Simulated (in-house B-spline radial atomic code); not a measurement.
RPA and G0W0 for Rn⁶⁺, [Xe] 4f14 5d10 6s2, as one setting changes: the highest l of the empty states. Start: PBE0. A dash marks a level of low quasi-particle weight. Computed with a B-spline radial code for spherical atoms: all electrons, scalar-relativistic (spin-free one-electron X2C), finite nucleus, each spin shell either full or empty, empty states to the listed l with an (l + 1/2)⁻⁴ tail; G0W0 by contour deformation at full frequency.

Without the two-electron picture change, the correlation of inner shells comes somewhat too large for so heavy an element.

```
highest l of the empty states  RPA summed (Eh)  RPA extrapolated (Eh)  G0W0 level (eV)
                            5          -6.2226                -7.3308        6s -91.32
                            6           -6.631                -7.3324        6s -91.29
                            7                ?                      ?                ?
                            8          -6.9809                -7.2826        6s -91.27
                            9          -7.0564                -7.2602        6s -91.27
                           10                ?                      ?                ?
                           11          -7.1332                -7.2342        6s -91.27
```

Q: What belongs in the row for 7?

A: RPA summed (Eh): -6.8538; RPA extrapolated (Eh): -7.3092; G0W0 level (eV): 6s -91.28.

Q: What belongs in the row for 10?

A: RPA summed (Eh): -7.1031; RPA extrapolated (Eh): -7.2449; G0W0 level (eV): 6s -91.27.

Run times: 7 timed runs behind this took 4.6 to 8.6 s of wall time each (median 6.8 s), on one thread (processor not recorded).
